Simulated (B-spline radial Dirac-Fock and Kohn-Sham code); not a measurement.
## Form factor and incoherent scattering function of Pa²⁺

System: the Pa²⁺ ion, configuration [Rn] 5f2 6d1, inside a Watson sphere of charge -2 and radius 1.6 Å (a model of the Madelung potential; inside it an electron's potential energy is raised by 18.0 eV).

Model: relativistic Hartree-Fock (Dirac-Fock) wave functions, averaged over the configuration. Program: an atomic code on a B-spline grid. f₀ is the Fourier transform of the spherical electron density, S the Waller-Hartree incoherent function, and s = sin θ/λ. The electron scattering factor follows from the Mott-Bethe formula f_e = 0.023934 Å⁻¹·(Z − f₀)/s².

```
s (Å⁻¹)      f₀       S  f_e (Å)
      0  89.000   0.000        –
   0.04  87.937   1.330   45.815
   0.06  86.934   2.297   27.033
   0.07  86.373   2.801   22.601
   0.09  85.138   3.878   17.321
   0.11  83.751   5.041   14.339
   0.14  81.421   6.863   11.698
   0.18  78.014   9.287    9.593
   0.23  73.628  12.205    7.860
   0.29  68.616  15.539    6.370
   0.36  63.401  19.102    5.097
   0.46  57.071  23.459    3.838
   0.58  50.687  28.049    2.868
   0.73  44.014  33.330    2.110
   0.93  36.994  39.489    1.494
   1.17  30.591  45.366    1.056
   1.48  24.253  51.028    0.729
   1.87  18.714  56.784    0.495
   2.37  14.830  62.966    0.325
   2.99  12.176  68.824    0.211
   3.79   9.307  73.741    0.136
   4.79   6.624  77.621    0.088
   6.05   5.015  80.830    0.056
```

f₀ starts at the number of electrons, 89, and has fallen to half at s ≈ 0.72 Å⁻¹. The sum of ⟨r²⟩ over the electrons is 107.5 bohr². For an ion f_e diverges as s goes to zero, because of the net charge.

Values without a named source are computed, but for edge energies of neutral atoms, which are taken from tables.
